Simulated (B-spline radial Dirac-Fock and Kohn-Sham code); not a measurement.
# Fr³²⁺: scattering cross sections and density moments

System: Fr³²⁺ in the configuration [Kr] 4d10 4f9.

Input file task.json (cfg lists n, l and occupation; rrms is the nuclear radius in fm):

```json
{"items": [{
  "Z": 87,
  "q": 32,
  "cfg": [[1, 0, 2], [2, 0, 2], [2, 1, 6], [3, 0, 2], [3, 1, 6], [3, 2, 10], [4, 0, 2], [4, 1, 6], [4, 2, 10], [4, 3, 9]],
  "A": 223,
  "rrms": 5.6951,
  "do": ["scatter"],
  "s": [0.0, 0.08, 0.1, 0.12, 0.14, 0.17, 0.21, 0.26, 0.31, 0.38, 0.46, 0.56, 0.68, 0.83, 1.01, 1.23, 1.49, 1.82, 2.21, 2.69, 3.27, 3.97, 4.83],
  "pz": [0, 0.1, 0.2, 0.3, 0.4, 0.5, 0.6, 0.8, 1.0, 1.2, 1.4, 1.6, 1.8, 2.0, 2.5, 3.0, 4.0, 5.0, 7.0, 10.0, 15.0, 20.0, 30.0, 40.0, 60.0, 100.0],
  "hv_scatter": [2000, 5000, 17479.3, 20000, 30000, 50000, 200000, 1000000]
}]}
```

Launch: `python xray_run.py task.json out`

Model: relativistic Hartree-Fock (Dirac-Fock) wave functions, averaged over the configuration. Program: an atomic code on a B-spline grid.

| Quantity | Value |
| --- | --- |
| Sum of ⟨r⟩ | 12.99 bohr |
| Sum of ⟨r²⟩ | 4.544 bohr² |
| Sum of ⟨1/r⟩ | 672.95 per bohr |
| Langevin diamagnetic susceptibility | -3.60 × 10⁻⁶ cm³/mol |
| Lamb shielding (α²/3)Σ⟨1/r⟩ | 11950 ppm |

Coherent scattering is the Thomson cross section weighted by f₀², without anomalous dispersion; incoherent scattering is Klein-Nishina weighted by S. The Lamb formula is the non-relativistic shielding expression. Electron correlation is left out. A dash stands where the photon energy is too low for the impulse approximation behind that column.

```
hν (keV)  coherent (b)  incoherent (b)  incoherent per electron (b)
       2          1981               –                            –
       5          1829               –                            –
 17.4793         894.9           8.004                        0.146
      20         771.2           9.209                        0.167
      30         473.6           13.09                        0.238
      50         235.5           17.51                        0.318
     200         23.68           19.69                        0.358
    1000         1.160           11.42                        0.208
```

Incoherent scattering overtakes coherent scattering between 200 and 1000 keV.

Values without a named source are computed, but for edge energies of neutral atoms, which are taken from tables.
